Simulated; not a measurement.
Born–Oppenheimer molecular dynamics of Cl2H3NSi (7 atoms, charge 0, multiplicity 1). It goes on from the last frame of an earlier run, with new velocities.

These are results of RHF/def2-SVP, not measurements.

| Item | Value |
| --- | --- |
| ensemble | NVT, Nosé–Hoover chain |
| time step | 0.5 fs |
| steps asked | 250 |
| set temperature | 300 K |
| thermostat | time constant 100 fs, chain length 3 (defaults) |
| masses | H 2.014 u |
| seed | 569294 |

First frame:

```xyz
7
Properties=species:S:1:pos:R:3
Si 0.017 0.002 0.021
N 0.063 -0.087 1.735
H -0.664 0.232 2.374
H 0.967 0.056 2.126
Cl 1.965 -0.032 -0.598
Cl -0.969 1.704 -0.650
H -0.864 -1.011 -0.613
```

What does the run give?

The run went to its last step.

```
steps done                                               : 250
time covered                                             : 125 fs
mean temperature over the second half                    : 279 K
spread of the potential energy over the second half      : 4.3 meV per atom
mean potential energy of the second half above the start : 3.3 meV per atom
```

The conserved energy stayed within 0.13 meV per atom of its start (net change 0.027 meV per atom), so the integration is sound. A run of 0.12 ps of so small a system gives no equilibrium averages.

What happens to the structure?

The same pairs are bonded in the first frame and the last. Pairs count as bonded within 1.25 times the sum of covalent radii (0.12 Å more for H–H). The details hang on the random start.

How do temperature and energy run in time?


```json
{"time (fs)": "0", "T (K)": "300", "potential energy less start (eV)": "0.000", "conserved less start (meV/atom)": "0.00"}
{"time (fs)": "6", "T (K)": "335", "potential energy less start (eV)": "-0.022", "conserved less start (meV/atom)": "0.02"}
{"time (fs)": "12", "T (K)": "320", "potential energy less start (eV)": "-0.013", "conserved less start (meV/atom)": "0.03"}
{"time (fs)": "18", "T (K)": "247", "potential energy less start (eV)": "0.034", "conserved less start (meV/atom)": "0.03"}
{"time (fs)": "24", "T (K)": "225", "potential energy less start (eV)": "0.049", "conserved less start (meV/atom)": "0.08"}
{"time (fs)": "30", "T (K)": "353", "potential energy less start (eV)": "-0.034", "conserved less start (meV/atom)": "0.02"}
{"time (fs)": "36", "T (K)": "246", "potential energy less start (eV)": "0.036", "conserved less start (meV/atom)": "0.08"}
{"time (fs)": "42", "T (K)": "216", "potential energy less start (eV)": "0.056", "conserved less start (meV/atom)": "0.08"}
{"time (fs)": "48", "T (K)": "303", "potential energy less start (eV)": "0.000", "conserved less start (meV/atom)": "0.05"}
{"time (fs)": "54", "T (K)": "225", "potential energy less start (eV)": "0.051", "conserved less start (meV/atom)": "0.11"}
{"time (fs)": "60", "T (K)": "304", "potential energy less start (eV)": "0.000", "conserved less start (meV/atom)": "0.06"}
{"time (fs)": "66", "T (K)": "283", "potential energy less start (eV)": "0.015", "conserved less start (meV/atom)": "0.07"}
{"time (fs)": "72", "T (K)": "233", "potential energy less start (eV)": "0.048", "conserved less start (meV/atom)": "0.09"}
{"time (fs)": "78", "T (K)": "297", "potential energy less start (eV)": "0.008", "conserved less start (meV/atom)": "0.05"}
{"time (fs)": "84", "T (K)": "223", "potential energy less start (eV)": "0.056", "conserved less start (meV/atom)": "0.07"}
{"time (fs)": "90", "T (K)": "242", "potential energy less start (eV)": "0.045", "conserved less start (meV/atom)": "0.07"}
{"time (fs)": "96", "T (K)": "327", "potential energy less start (eV)": "-0.008", "conserved less start (meV/atom)": "0.01"}
{"time (fs)": "102", "T (K)": "216", "potential energy less start (eV)": "0.065", "conserved less start (meV/atom)": "0.07"}
{"time (fs)": "108", "T (K)": "267", "potential energy less start (eV)": "0.034", "conserved less start (meV/atom)": "0.01"}
{"time (fs)": "114", "T (K)": "330", "potential energy less start (eV)": "-0.005", "conserved less start (meV/atom)": "0.02"}
{"time (fs)": "120", "T (K)": "331", "potential energy less start (eV)": "-0.001", "conserved less start (meV/atom)": "0.02"}
```

Run time: 6.4 min on 1 thread of Intel(R) Xeon(R) Platinum 8259CL CPU @ 2.50GHz (Skylake/Cascade Lake), with other jobs on the host, peak memory 0.17 GiB.
